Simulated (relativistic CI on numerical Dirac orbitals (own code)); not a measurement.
Radial Dirac CI calculation of U XXVI.

Command:

```sh
python run_levels.py task.json out
```

Input:

```
atom U  Z=92  charge=25  electrons=67
nucleus A=238  rms_radius_fm=5.8571
hamiltonian dirac-coulomb  breit=on  qed=on  c_scale=1
orbitals kli  potential=per-configuration
slater_scale 1
correlation none
mixing on
grid step=0.0125 r_max=7.7
scf mixing=1.3 start=green max_iterations=59 tolerance=2e-08 node_fill=0.05
configurations
  [Kr] 4d10 4f14 5s2 5p5
  [Kr] 4d10 4f14 5s 5p6
  [Kr] 4d10 4f14 5s2 5p4 5d
end
```

Output:

```
SCF 1: [Kr] 4d10 4f14 5s2 5p5
 iter      energy (Ha)   residual   last orbital (Ha)
    1    -27391.772269   8.17e+00    -48.78487
    2    -27181.943272   1.14e+01    -19.93524
    3    -27801.795217   1.35e+00    -30.07806
    4    -27806.192614   7.79e-01    -28.93316
    5    -27809.038982   2.86e-02    -27.65973
    6    -27809.033682   3.45e-02    -27.50292
    7    -27809.041937   8.02e-03    -27.58798
    8    -27809.041569   8.24e-05    -27.57059
    9    -27809.041557   6.26e-06    -27.57046
   10    -27809.041556   1.51e-06    -27.57048
   11    -27809.041556   2.22e-08    -27.57048
   12    -27809.041556   2.01e-09    -27.57048
SCF 2: [Kr] 4d10 4f14 5s 5p6
 iter      energy (Ha)   residual   last orbital (Ha)
    1    -27387.242753   8.18e+00    -48.78487
    2    -27175.572689   1.15e+01    -19.86693
    3    -27797.503603   1.35e+00    -30.09275
    4    -27801.769354   7.91e-01    -28.93148
    5    -27804.662523   2.76e-02    -27.61089
    6    -27804.657593   3.65e-02    -27.44801
    7    -27804.665648   8.61e-03    -27.54021
    8    -27804.665403   5.56e-05    -27.52104
    9    -27804.665392   2.07e-05    -27.52095
   10    -27804.665393   2.22e-06    -27.52098
   11    -27804.665393   1.04e-08    -27.52099
SCF 3: [Kr] 4d10 4f14 5s2 5p4 5d
 iter      energy (Ha)   residual   last orbital (Ha)
    1    -27386.207182   8.18e+00    -43.75291
    2    -27176.377786   1.14e+01    -16.39104
    3    -27796.874355   1.35e+00    -25.52590
    4    -27801.360086   7.67e-01    -24.50410
    5    -27804.144237   3.54e-02    -23.41544
    6    -27804.139927   3.40e-02    -23.26924
    7    -27804.147740   6.80e-03    -23.34063
    8    -27804.147470   5.36e-04    -23.32860
    9    -27804.147435   4.06e-05    -23.32768
   10    -27804.147429   6.13e-06    -23.32765
   11    -27804.147428   1.81e-07    -23.32763
   12    -27804.147428   1.12e-08    -23.32763
orbital energies (Ha): 4p3/2 -59.5964  4d3/2 -50.3360  4d5/2 -48.7449  4f5/2 -36.5919  4f7/2 -36.1686  5s -32.4162  5p1/2 -30.0240  5p3/2 -27.5705
configuration averages (Ha): Dirac-Coulomb, Breit, QED
  5s2 5p5                     -27809.041556   37.427244   26.432285
  5s 5p6                      -27804.665393   37.429778   26.407132
  5s2 5p4 5d                  -27804.147428   37.404823   26.427817
levels: no., configuration, term, J, E (cm-1), weight
   1 5s2 5p5                2P*  3/2              0.0  1.00
   2 5s2 5p5                2P*  1/2         532199.4  1.00
   3 5s2 5p4 5d             4D   3/2         791641.2  0.37
   4 5s2 5p4 5d             4D   5/2         803131.2  0.44
   5 5s2 5p4 5d             4P   1/2         804474.3  0.46
   6 5s2 5p4 5d             4F   7/2         816911.9  0.32
   7 5s2 5p4 5d             2D   3/2         858749.0  0.63
   8 5s2 5p4 5d             2F   7/2         889062.0  0.49
   9 5s2 5p4 5d             4F   9/2         894024.0  0.69
  10 5s2 5p4 5d             2P   1/2         900866.8  0.49
  11 5s2 5p4 5d             2D   5/2         960375.7  0.53
  12 5s2 5p4 5d             2D   3/2         989383.8  0.35
  13 5s2 5p4 5d             2D   5/2        1008898.1  0.47
  14 5s 5p6                 2S   1/2        1113113.3  0.75
lowest total energy -27745.990322 Ha
end: converged
```

Against the reference input this run has: SCF mixing 1.3. The reference run ends at -27745.990322 Ha with Breit and QED terms. The iteration limit was 59 against 150. The change (SCF mixing 1.3) leaves the energy and the levels as they were.
